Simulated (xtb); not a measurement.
Cl$_{3}$Fe (SMILES [Cl][Fe]([Cl])[Cl]), sextet, geometry from GFN2-xTB (such geometries of metal compounds can be far from the true shape). Base run: GFN1-xTB (xtb).

The xtb input:
```
$ xtb mol.xyz --gfn 1 --chrg 0 --uhf 5 --json

# file mol.xyz
4

Fe    -0.09061902    -0.36016981    -0.20402693
Cl     1.97242024    -0.04348847    -0.35061360
Cl    -0.67696321    -0.59021958     1.79126336
Cl    -1.15686324     1.18455599    -1.12860857
```

The base run was repeated with changes; each row names its change, and settings that it needs were set with it.

```csv
change,ΔE vs base (kcal/mol),SCF cycles,dipole (D)
base,0.000,21,1.37
charge = 0; multiplicity = 8,176.4,19,2.63
charge = 1; multiplicity = 3,303.2,16,-
charge = 0; multiplicity = 10,444.8,24,2.56
charge = -1; multiplicity = 1,-254.0,14,-
charge = 1; multiplicity = 1,301.5,18,-
charge = 0; multiplicity = 4,-23.48,21,1.08
charge = 2; multiplicity = 6,820.4,32,-
```

All states are at the same geometry, so the differences are vertical. In GFN-xTB differences between charges lack an empirical shift and aren't ionisation energies, and spin states lack spin polarisation.
